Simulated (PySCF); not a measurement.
Cu2 (SMILES [Cu][Cu]), singlet, geometry from GFN2-xTB (such geometries of metal compounds can be far from the true shape).

PySCF was given this input:
```python
from pyscf import gto, scf, dft

mol = gto.M(
    atom='''
Cu   -0.000000   -0.000000   -1.112393
Cu    0.000000    0.000000    1.112393
''',
    basis='cc-pvtz',
    charge=0,
    spin=0,
    verbose=5,
)

mf = dft.RKS(mol)
mf.xc = 'r2scan'
mf = mf.density_fit(auxbasis='def2-universal-jkfit')
mf.kernel()
```

Q: What does this run give for the total energy, nuclear repulsion energy, dipole moment, HOMO energy, number of basis functions, HOMO-LUMO gap?

A: 
```
Item                               Value
-------------------------  -------------
total energy               -3281.0908 Eh
nuclear repulsion energy     200.0363 Eh
dipole moment                     0.00 D
HOMO energy                     -4.67 eV
number of basis functions            136
HOMO-LUMO gap                    2.02 eV
```
